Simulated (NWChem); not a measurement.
```csv
,SMILES,formula,geometry optimised at
A,C1(CNC1)=C,C4H7N,B3LYP/6-31G* (spherical d)
B,C(C#C)[SiH2]Cl,C3H5ClSi,PBE0/def2-SVP
C,CC(C)C#N,C4H7N,B3LYP/6-31G* (spherical d)
D,C[Si@@H](Cl)C#C,C3H5ClSi,PBE0/def2-SVP
```

Problem. Rank by dipole moment, lowest first, as NWChem gives it at PBE0/def2-TZVP. Flexible species stand in one conformer each, which need not be the lowest.

Solution. A (1.31 D), B (1.63 D), D (1.96 D), C (4.18 D)
